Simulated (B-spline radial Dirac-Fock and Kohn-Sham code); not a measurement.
**Compton profile of Am⁶⁸⁺**

System: americium as Am⁶⁸⁺ in the configuration [Ar] 3d9.

Level of theory: the impulse approximation on Dirac-Fock densities; a radial atomic solver. pz is in atomic units of momentum; subshell profiles are per electron, for a selection of subshells; open shells are spread over both j values by their weights.

```tsv
pz	J total	J 3s1/2	J 3p3/2	J 3d3/2	J 3d5/2
0	0.6603	0.0534	0.0347	0.0223	0.0231
1	0.6586	0.0527	0.0347	0.0223	0.0231
1.2	0.6579	0.0523	0.0347	0.0223	0.0231
1.4	0.6570	0.0520	0.0347	0.0223	0.0231
1.6	0.6560	0.0515	0.0347	0.0223	0.0231
1.8	0.6549	0.0510	0.0346	0.0223	0.0231
2	0.6537	0.0505	0.0346	0.0223	0.0231
2.5	0.6499	0.0489	0.0346	0.0223	0.0231
3	0.6454	0.0471	0.0345	0.0223	0.0231
4	0.6337	0.0427	0.0341	0.0223	0.0231
5	0.6188	0.0377	0.0335	0.0223	0.0231
7	0.5794	0.0272	0.0309	0.0222	0.0229
10	0.5017	0.0142	0.0240	0.0214	0.0220
15	0.3575	0.00517	0.0109	0.0176	0.0177
20	0.2404	0.00438	0.00370	0.0120	0.0117
30	0.1120	0.00273	0.00167	0.00391	0.00353
40	0.05769	0.000804	0.00139	0.00110	0.000918
60	0.02008	0.000141	0.000431	0.000102	7.40e-05
100	0.004981	9.52e-05	3.41e-05	2.80e-06	1.51e-06
```

J(0) = 0.6603. The 3p3/2 subshell gives the largest part, 21 %.

Mean momentum ⟨p⟩ by subshell (a.u.): 1s1/2 119, 2s1/2 42.3, 2p1/2 54.6, 2p3/2 43.1, 3s1/2 21.5, 3p1/2 25.5, 3p3/2 22.2, 3d3/2 26.4, 3d5/2 25.4.

Values without a named source are computed, but for edge energies of neutral atoms, which are taken from tables.
